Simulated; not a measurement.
Polarisability of the californium ion Cf2+, [Rn] 5f10, at imaginary frequency. All-electron calculation, scalar-relativistic Kohn-Sham, LDA (Slater exchange, Perdew-Wang correlation), spin-polarised, spherical densities, finite nucleus; open shells are filled with parallel spins first (spin-orbit coupling, left out, can overturn this in heavy ions); Fermi nuclear charge, rms radius 5.84 fm (estimated from 0.836 A^(1/3) + 0.57 fm). Program: a radial shooting solver on a logarithmic mesh with Libxc functionals. Response by self-consistent Sternheimer equations with the Hartree and adiabatic LDA kernel, the relativistic mass of each level held fixed and spin-orbit coupling left out.

| w (hartree) | alpha1(iw) (bohr^3) |
|---|---|
| 0.00266 | 11.34 |
| 0.0143 | 11.32 |
| 0.0360 | 11.24 |
| 0.0697 | 10.99 |
| 0.118 | 10.49 |
| 0.186 | 9.714 |
| 0.280 | 8.772 |
| 0.413 | 7.765 |
| 0.605 | 6.671 |
| 0.892 | 5.397 |
| 1.35 | 3.950 |
| 2.12 | 2.511 |
| 3.59 | 1.319 |
| 6.94 | 0.5126 |
| 17.5 | 0.1155 |

Static values: alpha1 = 11.34 bohr^3 (1.680 angstrom^3; uncoupled 28.66). C6 = 80.73, triple-dipole C9 = 569.0 atomic units. One-pole (London) frequency 4 C6 / (3 alpha1^2) = 0.838 hartree, against 0.640 for minus the highest occupied eigenvalue.

Time and hardware: the calculation behind this took 4.1 s of wall time on one thread (processor not recorded).
